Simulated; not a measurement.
The numbers below are computed, except where a source is named.
Eu+, configuration [Xe] 4f(5/2: 6, 7/2: 1) 5d(3/2: 1, 5/2: 0) (not the ground configuration). Code: a radial shooting solver on a logarithmic mesh with Libxc functionals. Model: Dirac Kohn-Sham, relativistic LDA (MacDonald-Vosko exchange, VWN5 correlation), spin-unpolarised, spherical densities, finite nucleus; Fermi nuclear charge, rms radius 5.1115 fm.

Unscreened Slater integrals over Kohn-Sham orbitals (hartree). Large and small components are both included. Empty in this configuration: 5d5/2.

\begin{tabular}{lr}
integral & value \\ \hline
F0(5d3/2,5d3/2) & 0.31223 \\
F2(5d3/2,5d3/2) & 0.15438 \\
F0(5d3/2,4f7/2) & 0.41014 \\
F2(5d3/2,4f7/2) & 0.096612 \\
G3(5d3/2,4f7/2) & 0.041338 \\
G5(5d3/2,4f7/2) & 0.030135 \\
F0(5d3/2,4f5/2) & 0.41111 \\
F2(5d3/2,4f5/2) & 0.095120 \\
G1(5d3/2,4f5/2) & 0.055660 \\
G3(5d3/2,4f5/2) & 0.039857 \\
F0(5d3/2,5p3/2) & 0.38288 \\
F2(5d3/2,5p3/2) & 0.16776 \\
G1(5d3/2,5p3/2) & 0.18956 \\
G3(5d3/2,5p3/2) & 0.11471 \\
F0(5d3/2,5d5/2) & 0.30794 \\
F2(5d3/2,5d5/2) & 0.15215 \\
G2(5d3/2,5d5/2) & 0.15209 \\
G4(5d3/2,5d5/2) & 0.097547 \\
F0(4f7/2,4f7/2) & 0.96790 \\
F2(4f7/2,4f7/2) & 0.44063 \\
F4(4f7/2,4f7/2) & 0.27298 \\
F6(4f7/2,4f7/2) & 0.19545 \\
F0(4f7/2,4f5/2) & 0.97690 \\
F2(4f7/2,4f5/2) & 0.44543 \\
F4(4f7/2,4f5/2) & 0.27608 \\
G2(4f7/2,4f5/2) & 0.44456 \\
G4(4f7/2,4f5/2) & 0.27556 \\
G6(4f7/2,4f5/2) & 0.19734 \\
F0(4f7/2,5p3/2) & 0.63641 \\
F2(4f7/2,5p3/2) & 0.22382 \\
G2(4f7/2,5p3/2) & 0.12881 \\
G4(4f7/2,5p3/2) & 0.096121 \\
F0(4f7/2,5d5/2) & 0.40015 \\
F2(4f7/2,5d5/2) & 0.091773 \\
F4(4f7/2,5d5/2) & 0.044685 \\
G1(4f7/2,5d5/2) & 0.054319 \\
G3(4f7/2,5d5/2) & 0.038642 \\
G5(4f7/2,5d5/2) & 0.028196 \\
F0(4f5/2,4f5/2) & 0.98607 \\
F2(4f5/2,4f5/2) & 0.45038 \\
F4(4f5/2,4f5/2) & 0.27928 \\
F0(4f5/2,5p3/2) & 0.63935 \\
F2(4f5/2,5p3/2) & 0.22263 \\
G2(4f5/2,5p3/2) & 0.12611 \\
G4(4f5/2,5p3/2) & 0.094475 \\
F0(4f5/2,5d5/2) & 0.40107 \\
F2(4f5/2,5d5/2) & 0.090303 \\
F4(4f5/2,5d5/2) & 0.043613 \\
G1(4f5/2,5d5/2) & 0.051717 \\
G3(4f5/2,5d5/2) & 0.037183 \\
G5(4f5/2,5d5/2) & 0.027220 \\
F0(5p3/2,5p3/2) & 0.53857 \\
F2(5p3/2,5p3/2) & 0.28779 \\
F0(5p3/2,5d5/2) & 0.37494 \\
F2(5p3/2,5d5/2) & 0.16129 \\
G1(5p3/2,5d5/2) & 0.17901 \\
G3(5p3/2,5d5/2) & 0.10836 \\
F0(5d5/2,5d5/2) & 0.30384 \\
F2(5d5/2,5d5/2) & 0.15015 \\
F4(5d5/2,5d5/2) & 0.096275 \\
\end{tabular}

Time and hardware: the run behind this took 0.14 s (wall time) on one thread (processor not recorded).
